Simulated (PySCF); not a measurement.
The numbers below are computed, except where a source is named.
Ge2H4OF

Ge2H4OF is a small molecule (built as: Ge site whose three back bonds go to OGeH3, F, H), neutral, doublet. The structure, one conformer, was relaxed in the gas phase by PBE0-D3(BJ)/def2-SVP. No frequency run checks that it is a minimum.

SMILES: [F][GeH][O][GeH3]

```csv
atom,x (Å),y (Å),z (Å)
Ge1,1.492,-1.126,-0.269
O2,-0.057,-0.641,0.416
Ge3,-1.263,0.599,-0.052
F4,2.407,0.353,-0.484
H5,2.225,-1.945,0.844
H6,-0.533,1.887,-0.465
H7,-2.126,0.806,1.200
H8,-2.098,0.039,-1.218
```

EPR values by unrestricted B3LYP, IGLO-III on F O, def2-TZVP-core on Ge, pcH-1 on H (-core: s and p functions uncontracted, three tight s functions added).

**Question.** Predict g and the largest hyperfine couplings. Where does the spin sit?

**Answer.** g = 1.9918, 2.0003, 2.0027. The spin sits on Ge1 (67 %, bonded to 1 F + 1 O + 1 H) by Mulliken populations.
```json
{"atom": "F4", "isotope": "19F", "isotropic (MHz)": "184.3", "dipolar, principal values (MHz)": "-148.6, -137.0, 285.7"}
{"atom": "Ge1", "isotope": "73Ge", "isotropic (MHz)": "-349.9", "dipolar, principal values (MHz)": "-49.2, 23.6, 25.7"}
{"atom": "H5", "isotope": "1H", "isotropic (MHz)": "351.2", "dipolar, principal values (MHz)": "-3.4, -0.6, 4.0"}
{"atom": "O2", "isotope": "17O", "isotropic (MHz)": "-21.4", "dipolar, principal values (MHz)": "-45.7, 22.5, 23.2"}
{"atom": "H7", "isotope": "1H", "isotropic (MHz)": "5.0", "dipolar, principal values (MHz)": "-1.1, -0.9, 2.1"}
{"atom": "H8", "isotope": "1H", "isotropic (MHz)": "0.4", "dipolar, principal values (MHz)": "-1.5, -1.1, 2.6"}
```

**Question.** How do the isotropic couplings move with BHandHLYP?

**Answer.** F4 184.3 to 214.4 MHz, Ge1 -349.9 to -369.9 MHz, H5 351.2 to 346.8 MHz, O2 -21.4 to -27.7 MHz.

Hyperfine couplings lack scalar relativity, which matters from Cu on.

The 2 runs behind this took 6.2 min in all, one thread each of Arm Neoverse V1 on a shared host, launched as `OMP_NUM_THREADS=1 python cluster_run.py task.json out`.
